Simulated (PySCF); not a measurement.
Isomers of C6H9FSSi, mass 160.018 u with the commonest isotopes. Computed with PBE0/pcSseg-1 in PySCF (dipole) on a GFN2-xTB geometry, gas phase. One conformer each, none proved a minimum here; rigid rotors.

Question: Order these by rotational constant B, smallest first.
A. `[CH:1]#[C:2][C@@H:3]([CH3:4])[C@H:5]1[S:6][CH2:7][Si@@H:8]1[F:9]` with C2–C3–C5–S6 63°
B. `[CH:1]#[C:2][C@@H:3]([CH3:4])[C@@H:5]1[S:6][CH2:7][Si@@H:8]1[F:9]` with C2–C3–C5–S6 173°
C. `[CH:1]#[C:2][C@@H:3]1[CH2:4][S:5][CH2:6][C@@H:7]([F:8])[SiH2:9]1` with C2–C3–C4–S5 170°, C3–C4–S5–C6 72°, C4–S5–C6–C7 -65°, S5–C6–C7–F8 -67°
D. `[CH2:1]=[C:2]([C:3]#[C:4][CH2:5][SiH2:6][SH:7])[CH2:8][F:9]` with C4–C5–Si6–S7 -63°, C5–Si6–S7–H 180°, C1–C2–C8–F9 0°
E. `[CH3:1][CH2:2][c:3]1[cH:4][c:5]([SiH3:6])[s:7][c:8]1[F:9]` with C1–C2–C3–C4 89°

Answer: D (471.6 MHz), E (748.2 MHz), A (853.1 MHz), C (900.1 MHz), B (1066 MHz).

Question: Order these by out-of-plane moment Σ m c² = (Ia + Ib − Ic)/2, largest first.
A. `[CH:1]#[C:2][C@@H:3]1[CH2:4][S:5][CH2:6][C@@H:7]([F:8])[SiH2:9]1` with C2–C3–C4–S5 170°, C3–C4–S5–C6 72°, C4–S5–C6–C7 -65°, S5–C6–C7–F8 -67°
B. `[CH3:1][CH2:2][c:3]1[cH:4][c:5]([SiH3:6])[s:7][c:8]1[F:9]` with C1–C2–C3–C4 89°
C. `[CH:1]#[C:2][C@@H:3]([CH3:4])[C@H:5]1[S:6][CH2:7][Si@@H:8]1[F:9]` with C2–C3–C5–S6 63°
D. `[CH2:1]=[C:2]([C:3]#[C:4][CH2:5][SiH2:6][SH:7])[CH2:8][F:9]` with C4–C5–Si6–S7 -63°, C5–Si6–S7–H 180°, C1–C2–C8–F9 0°

Answer: A (44.20 u·Å²), C (34.66 u·Å²), D (26.71 u·Å²), B (24.26 u·Å²).

Question: Order these by dipole moment, smallest first.
A. `[CH:1]#[C:2][C@@H:3]1[CH2:4][S:5][CH2:6][C@@H:7]([F:8])[SiH2:9]1` with C2–C3–C4–S5 170°, C3–C4–S5–C6 72°, C4–S5–C6–C7 -65°, S5–C6–C7–F8 -67°
B. `[CH2:1]=[C:2]([C:3]#[C:4][CH2:5][SiH2:6][SH:7])[CH2:8][F:9]` with C4–C5–Si6–S7 -63°, C5–Si6–S7–H 180°, C1–C2–C8–F9 0°
C. `[CH3:1][CH2:2][c:3]1[cH:4][c:5]([SiH3:6])[s:7][c:8]1[F:9]` with C1–C2–C3–C4 89°
D. `[CH:1]#[C:2][C@@H:3]([CH3:4])[C@@H:5]1[S:6][CH2:7][Si@@H:8]1[F:9]` with C2–C3–C5–S6 173°

Answer: D (1.10 D), C (1.58 D), A (2.43 D), B (3.27 D).

| SMILES | point group | Ia (u·Å²) | Ib (u·Å²) | Ic (u·Å²) | κ | μa (D) | μb (D) | μc (D) |
| --- | --- | --- | --- | --- | --- | --- | --- | --- |
| CCc1cc([SiH3])sc1F | C1 | 255.28 | 675.45 | 882.21 | -0.75 | 0.03 | 1.58 | 0.12 |
| C#C[C@@H]1CSC[C@@H](F)[SiH2]1 | C1 | 281.80 | 561.44 | 754.85 | -0.59 | 0.68 | 0.65 | 2.24 |
| C#C[C@@H](C)[C@H]1SC[Si@@H]1F | C1 | 281.51 | 592.41 | 804.60 | -0.61 | 0.38 | 0.98 | 1.23 |
| C#C[C@@H](C)[C@@H]1SC[Si@@H]1F | C1 | 332.18 | 474.08 | 736.82 | -0.09 | 0.41 | 0.42 | 0.93 |
| C=C(C#CC[SiH2]S)CF | C1 | 260.07 | 1071.62 | 1278.27 | -0.90 | 2.86 | 1.49 | 0.55 |

Cost: 5 timed runs behind this (PBE0/pcSseg-1 NMR shielding; inputs of 18 atoms) took 67 to 84 s of wall time each (median 70 s), on one thread of Arm Neoverse N1. The hosts were shared with other jobs, which can slow a run.
